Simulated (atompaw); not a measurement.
# PBE PAW (atompaw) dataset for zinc (Zn), scalar-relativistic all-electron reference.

| Item | Value |
| --- | --- |
| Element | zinc (Zn) |
| Generator | atompaw 4.2.0.5 |
| Type | PAW |
| Functional | PBE |
| Relativity | scalar-relativistic |
| Frozen core | [Ne] |
| Valence charge | 20 |
| Reference configuration | 3s2 3p6 3d10 4s2 4p0 |
| Partial waves | 3s (bound): rc 1.10 bohr; 4s (bound): rc 1.40 bohr; 3p (bound): rc 1.20 bohr; 4p (bound, empty): rc 1.10 bohr; 3d (bound): rc 1.40 bohr; 3d channel at 2.25 Ry: rc 1.40 bohr |
| Local potential | troulliermartins scheme with l = 3 at 0 Ry, radius 1.20 bohr |
| Core correction | smooth core density matched at 1.05 bohr |
| Augmentation charge | sinc compensation charge, radius 1.20 bohr; PAW radius 1.40 bohr; waves and projectors: custom rrkj vanderbiltortho |

All-electron outer shells of the reference configuration (PBE, scalar-relativistic, ld1.x):

```
shell  level (eV)  outermost node (bohr)  outermost maximum (bohr)
   2s    -1158.33                   0.07                      0.19
   2p    -1004.03                      –                      0.15
   3s     -129.23                   0.28                      0.59
   3p      -83.40                   0.25                      0.59
   3d      -10.14                      –                      0.57
   4s       -5.98                   0.85                      2.09
   4p       -1.12                   0.92                      3.08
```

Problem. Does the generator finish with these settings?

Solution. Yes, a potential is produced.

Problem. Estimate the cutoffs (Ry, on a coarse ladder) from which the occupation-weighted sum of valence levels, in a spherical-Bessel basis at the reference potential, stays within 10 and 1 mRy of its value at 400 Ry.

Solution. 80 Ry and 140 Ry.

Problem. Does the potential have ghost states?

Solution. No extra level below or beside the all-electron valence levels (s, p, d, f tested).

Problem. Is the overlap operator S = 1 + Σ q|β⟩⟨β| positive definite (Bessel basis up to 400 Ry)?

Solution. Yes: its lowest eigenvalue is 0.05 (s channel).

Problem. Which valence shell sets the plane-wave cutoff?

Solution. 3p: its level needs 80 Ry to come within 1 mRy, against 55 Ry for 4s.

Time and hardware: the atompaw run behind this took 7.5 s of wall time on one thread (processor not recorded).
